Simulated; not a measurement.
Two members of one family (Series InMe2X), computed with an electronic-structure code in the gas phase; def2 core potentials for I, In, no spin–orbit coupling. Binding counts from free atoms in the multiplicity of their measured ground term, without zero-point energy. A dash marks a value that wasn't run or was left out as unsound. The structures are stationary points that may keep the symmetry of their start.

First: InMe2I (singlet, charge 0, PBE0-D4/def2-SVP geometry).

```csv
atom,x (Å),y (Å),z (Å)
In1,-0.437,-0.108,0.144
C2,1.022,-1.553,0.788
H3,1.743,-1.078,1.470
H4,1.574,-1.949,-0.078
H5,0.514,-2.375,1.308
C6,-0.376,1.713,-1.000
H7,-1.377,2.163,-1.022
H8,-0.051,1.496,-2.029
H9,0.338,2.420,-0.553
I10,-2.951,-0.730,0.973
```

```
              level  HOMO (eV)  LUMO (eV)  gap (eV)  vertical IE (eV)  vertical triplet (eV)  binding per atom (eV)
    PBE-D4/def2-SVP      -5.71      -2.01      3.71                 –                      –                   3.42
   PBE-D4/def2-TZVP      -5.84      -2.08      3.76              8.55                   4.01                   3.42
r2SCAN-D4/def2-TZVP      -6.11      -1.86      4.25              8.69                   4.09                   3.39
   B97M-V/def2-TZVP      -6.13      -2.07      4.06                 –                      –                   3.37
  ωB97X-V/def2-TZVP      -9.16       0.36      9.51                 –                      –                   3.39
```

Second: InMe2Cl (singlet, charge 0, PBE0-D4/def2-SVP geometry).

```xyz
10

In    0.3252   -0.2753    0.1983
C    -0.7500    0.8541    1.6754
H    -1.8091    0.5557    1.6751
H    -0.6910    1.9289    1.4512
H    -0.3173    0.6608    2.6659
C     0.3169   -0.4879   -1.9397
H     0.6106    0.4616   -2.4101
H    -0.6909   -0.7544   -2.2917
H     1.0274   -1.2736   -2.2284
Cl    1.9782   -1.6700    1.2038
```

Q: Estimate the same table for the second.

A: 
| level | HOMO (eV) | LUMO (eV) | gap (eV) | vertical IE (eV) | vertical triplet (eV) | binding per atom (eV) |
| --- | --- | --- | --- | --- | --- | --- |
| PBE-D4/def2-SVP | -6.16 | -1.80 | 4.36 | – | – | 3.51 |
| PBE-D4/def2-TZVP | -6.35 | -1.93 | 4.42 | 9.13 | 4.45 | 3.51 |
| r2SCAN-D4/def2-TZVP | -6.62 | -1.68 | 4.94 | 9.24 | 4.52 | 3.49 |
| B97M-V/def2-TZVP | -6.68 | -1.93 | 4.76 | 9.32 | – | 3.48 |
| ωB97X-V/def2-TZVP | -9.86 | 0.55 | 10.41 | 9.80 | – | 3.49 |

Wall-clock times with 10 atoms in the input: PBE-D4/def2-SVP single point (2 runs), 0.95 to 1.4 s each; PBE-D4/def2-TZVP single point (6 runs), 1.9 to 6 s each; PBE0-D4/def2-TZVP single point (2 runs), 2.8 to 7 s each; r2SCAN-D4/def2-TZVP single point (6 runs), 4.8 to 15 s each; wB97X-V/def2-TZVP single point (3 runs), 8 to 54 s each; PBE0-D4/def2-SVP relaxation (2 runs), 11 to 16 s each; B97M-V/def2-TZVP single point (3 runs), 9 to 24 s each. They ran on 2 to 4 threads of Arm Neoverse V1. Launch command of the longest: `dft run in.yaml --threads 2 --pin off --events-out ev --progress --plain --max-ram 4352MiB`. Each time covers all that its run computed. The hosts were shared, so the times are rough. The program was a development build.
